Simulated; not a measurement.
The numbers below are computed, except where a source is named.
Th60+, 30 electrons, occupied as [Ar] 3d10 4s2.

Level of theory: scalar-relativistic Kohn-Sham, r2SCAN, spin-polarised, spherical densities, finite nucleus; meta-GGA in the generalised Kohn-Sham scheme; Fermi nuclear charge, rms radius 5.7848 fm (a radial shooting solver on a logarithmic mesh with Libxc functionals).

Energy parts (eV):
| part | energy |
|---|---|
| total | -636964.22 |
| kinetic | 753882.54 |
| electron-nucleus | -1484215.61 |
| Hartree | 101881.01 |
| exchange-correlation | -8512.17 |

Orbitals (lengths in bohr, moments of r in powers of bohr; r(max) is where P^2 peaks):
| orbital | occ. | eigenvalue (eV) | <1/r> | r(max) |
|---|---|---|---|---|
| 1s | 2 | -113687.6 | 117.9 | 0.008451 |
| 2s | 2 | -24023.11 | 27.87 | 0.04989 |
| 2p | 6 | -20702.37 | 23.54 | 0.04235 |
| 3s | 2 | -8530.432 | 10.50 | 0.1398 |
| 3p | 6 | -7588.024 | 9.285 | 0.1414 |
| 3d | 10 | -6778.128 | 8.628 | 0.1150 |
| 4s | 2 | -4216.286 | 5.178 | 0.2931 |

The highest occupied level is 4s at -4216.3 eV. For comparison, the ionisation energy in NIST's Atomic Spectra Database is 4230 eV (theoretical). In exact Kohn-Sham theory the highest level is minus the ionisation energy, but local and semilocal functionals leave it too shallow, through self-interaction and a potential that decays too fast; potentials with the right tail come closer.

Beside tabulated values, note that scalar-relativistic runs lack spin-orbit coupling.

The run behind this took 0.09 s of wall time on one thread (processor not recorded).
